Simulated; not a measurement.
Ideal-gas functions of C₂H₃BO (`C#CBO`) at 400 K and 1 bar, from a frequency run at PBE0-D4/def2-TZVP.

Molar mass 53.86 g/mol, point group Cs (symmetry number 1), electronic degeneracy 1, moments of inertia 10.806, 114.877, 125.682 u Å². Harmonic wavenumbers (cm⁻¹, unscaled): 188, 248, 523, 695, 696, 757, 848, 900, 1027, 1186, 1383, 2183, 2649, 3467, 3857.

Use S(trans) = R[1.5 ln M + 2.5 ln T − 1.1517]; rotational temperatures θ = 24.2544 K / I; S(rot) = R[ln(√π/σ · √(T³/θAθBθC)) + 1.5]; for each mode x = 1.438777 ν̃/T, S = R[x/(eˣ − 1) − ln(1 − e⁻ˣ)] and H = RT x/(eˣ − 1); 1 cm⁻¹ = 0.0119627 kJ/mol; R = 8.31446 J/(mol·K).

Problem. By hand: the entropy, in J/(mol·K).

Solution. Translation 164.7. Rotation: θ = 2.2445, 0.2111, 0.193 K, giving 101.9. Vibration, mode by mode: 11.72, 9.53, 4.19, 2.57, 2.56, 2.16, 1.66, 1.43, 0.99, 0.62, 0.35, 0.03, 0.01, 0.00, 0.00, in all 37.8. Electronic 0.0. Sum 304.4 J/(mol·K).

Problem. By hand: H − E and G − E in kJ/mol, counted from the electronic energy.

Solution. Zero-point energy ½ × 20607 × 0.0119627 = 123.3; thermal vibration 9.2; translation, rotation and pV give 4 RT = 13.3. H − E = 145.8 kJ/mol, and G − E = 145.8 − 400 × 304.4/1000 = 24.0 kJ/mol.

Vibration gives 12 % of the entropy. The sum counts one conformer and one mirror image; others add a mixing term.

Wall-clock times of runs on this molecule (7 atoms): PBE0-D4/def2-TZVP relaxation, 14 s; PBE0-D4/def2-TZVP vibrational analysis, 57 s. They ran on 2 threads of Arm Neoverse V2. The hosts were shared with other jobs. The program was a development build.
